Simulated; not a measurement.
F2H4OSi2, SMILES `O[SiH](F)[SiH2]F`. Total charge 0; spin multiplicity 1.

```xyz
9

O    -1.183    0.576    1.529
Si   -0.386   -0.633    0.772
F     0.803   -1.191    1.688
Si    0.565    0.183   -1.226
F     0.969    1.716   -0.932
H    -0.777    1.445    1.554
H    -1.362   -1.732    0.607
H     1.788   -0.543   -1.652
H    -0.418    0.180   -2.341
```

(1) List the harmonic frequencies (cm⁻¹, unscaled) at PBE0-D4/def2-TZVP. (Best estimate.)

(2) Is this a minimum?

(3) Give the ideal-gas thermochemistry at 298.15 K and 1 bar (rigid rotor, harmonic oscillator; point group C1, symmetry number 1).

(4) And at 400, 500, 600, 800 and 1000 K?

Results:

(1) The calculation gave: 34, 96, 149, 269, 324, 338, 416, 504, 723, 762, 829, 830, 841, 889, 900, 950, 955, 2218, 2233, 2251, 3911.

(2) Yes, all 21 modes are real.

(3) Zero-point energy 122.1 kJ/mol; H(298) − E = 144.1 kJ/mol; entropy 362.9 J/(mol·K), of which translation 167.9, rotation 115.2, vibration 79.8; G(298) − E = 35.9 kJ/mol. Modes under 100 cm⁻¹ are hindered rotations or soft bends, so the harmonic entropy is rough.

(4) 
```csv
T (K),H − E (kJ/mol),S (J/mol/K),G − E (kJ/mol)
400,156.5,398.4,-2.9
500,170.2,429.1,-44.3
600,185.1,456.2,-88.6
800,217.4,502.5,-184.6
1000,251.9,541.0,-289.1
```

Wall-clock times of runs on this molecule (9 atoms): PBE0-D4/def2-TZVP relaxation, 34 s; PBE0-D4/def2-TZVP vibrational analysis, 76 s. They ran on 4 threads of Arm Neoverse V2. The hosts were shared, so the times are rough. The program was a development build.
